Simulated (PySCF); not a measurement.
## At2 and its ions

PBE; At cc-pVDZ-PP with ECP60; scalar-relativistic core potentials (PySCF 2.14). Neutral (UKS): singlet (closed shell), Re = 2.904 Å, ωe = 149 cm⁻¹, De = 1.91 eV, HOMO -5.88 eV, LUMO -4.66 eV.

At₂⁺ (UKS): doublet (π ↑), Re = 2.825 Å, ωe = 165 cm⁻¹, De = 3.08 eV to At⁺ + At. The energies at the minima are -525.03207 hartree for At2 and -524.70885 for At₂⁺.

Work out the adiabatic ionisation energy, without and with harmonic zero-point energies (1 hartree = 27.2114 eV, 1 eV = 8065.5 cm⁻¹), and the change of the bond length.

At PBE: 0.32322 hartree = 8.795 eV between the minima; the zero-point term (165.0 − 149.0)/2 cm⁻¹ = +0.001 eV makes it 8.796 eV. Re changes by -7.9 pm against the neutral. Minus the HOMO energy is 5.88 eV, -2.92 eV from the value between the minima; self-interaction puts the Kohn–Sham level too high, less so with exact exchange. The electron leaves a π orbital, and the shorter bond of the ion fits an antibonding orbital, or a change in how ionic the bond is.

Spin–orbit coupling is left out, which matters for elements this heavy, above all for dissociation energies. Counting both spins, an empty level lies below a filled one in some of these solutions, because spin and occupation are held. States were picked by a PBE0 search and need not be the measured ground states.
